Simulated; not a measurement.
H4AlGeN, SMILES `[NH2][Ge][AlH2]` (charge 0, multiplicity 1).

Z-matrix (Å, degrees):
```
N
H 1 1.0094
H 1 1.0105 2 112.18
Ge 1 1.8260 2 121.64 3 179.97
Al 4 2.6028 1 86.75 2 179.97
H 5 1.5981 4 130.51 1 -179.61
H 5 1.6103 6 116.18 4 -179.89
```
Charge 0, multiplicity 1.

Problem. Give the natural occupations of the active orbitals, the CASSCF energy and the corrected energy for the program with frozen-core SC-NEVPT2@CASSCF(2e,2o)/cc-pVTZ // PBE0-D3(BJ)/def2-TZVP.

Solution. 
| Item | Value |
|---|---|
| natural occupations | 1.98, 0.02 |
| CASSCF energy | -2374.1291 Ha |
| corrected energy | -2374.5790 Ha |
